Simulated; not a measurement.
Reactions of trimethylarsine, C$_{3}$H$_{9}$As.

Isolated molecules relaxed with PBE0-D4/def2-TZVP; ΔE leaves out vibrations. CCSD(T)/CBS adds triple-zeta CCSD(T) − MP2 to the extrapolated MP2 energy (def2 sets, frozen cores). This one scheme is used for every species, atoms too. Functionals use def2-TZVPP. No spin–orbit coupling; open shells (•) take unrestricted orbitals. Spin–orbit coupling would lower the free atoms: a little for C. Elements past krypton have def2 core potentials. For As, Br, In, Sc outer-core shells are correlated without core-valence functions, so the limit isn't a true one: a few kJ/mol of doubt a bond, and 10 to 20 or more in all where bonds break to atoms. Scalar relativity is left out up to krypton. One conformer a species, not always the lowest.

```json
{"reaction": "`C[As](C)C` + `[OH][Sc]([F])[F]` → `C[O][Sc]([F])[F]` + `C[AsH]C`", "CCSD(T)/CBS(def2) (kJ/mol)": "?"}
{"reaction": "`C[As](C)C` + `C=C(O)C=N` → `C=C(C=N)OC` + `C[AsH]C`", "CCSD(T)/CBS(def2) (kJ/mol)": "102"}
{"reaction": "`C[As](C)C` + SiH₄ → `C[As](C)[SiH3]` + CH₄", "CCSD(T)/CBS(def2) (kJ/mol)": "-52"}
{"reaction": "`C[As](C)C` → As• + 3 C• + 9 H•", "CCSD(T)/CBS(def2) (kJ/mol)": "4669"}
{"reaction": "`C[As](C)C` + H₂ → `C[AsH]C` + CH₄", "CCSD(T)/CBS(def2) (kJ/mol)": "?"}
{"reaction": "`C[As](C)C` + `C[CH]1[AlH][SiH2]1` → `C[C@H]1[AlH][Si@@H]1C` + `C[AsH]C`", "CCSD(T)/CBS(def2) (kJ/mol)": "-16"}
{"reaction": "`C[As](C)C` → `C[AsH]C` + `[CH2]` (triplet)", "CCSD(T)/CBS(def2) (kJ/mol)": "459"}
{"reaction": "`C[As](C)C` + `[OH][InH][Br]` → `C[O][InH][Br]` + `C[AsH]C`", "CCSD(T)/CBS(def2) (kJ/mol)": "78"}
```

Question: Fill in the missing values. (Best estimate.)

Answer: The calculation gave: `C[As](C)C` + `[OH][Sc]([F])[F]` → `C[O][Sc]([F])[F]` + `C[AsH]C`: +73.5 kJ/mol; `C[As](C)C` + H₂ → `C[AsH]C` + CH₄: -43.9 kJ/mol.

Largest T1 diagnostic: 0.017, for `[OH][Sc]([F])[F]`.

Wall times of runs on species here (2 to 14 atoms): PBE0-D4/def2-TZVPP single point (15 runs), 0.05 to 4.9 s each; PBE0-D4/def2-TZVP relaxation (15 runs), 0.15 to 50 s each; PBE0-D4/def2-TZVP vibrational analysis (14 runs), 0.15 s to 3.8 min each; CCSD(T)/def2-TZVPP single point (15 runs), 0.1 s to 14 min each. They ran on 2 to 4 threads of various AMD EPYC, Arm Neoverse and Intel Xeon processors (where recorded). Some hosts were shared, so the times are rough. The program was a development build.
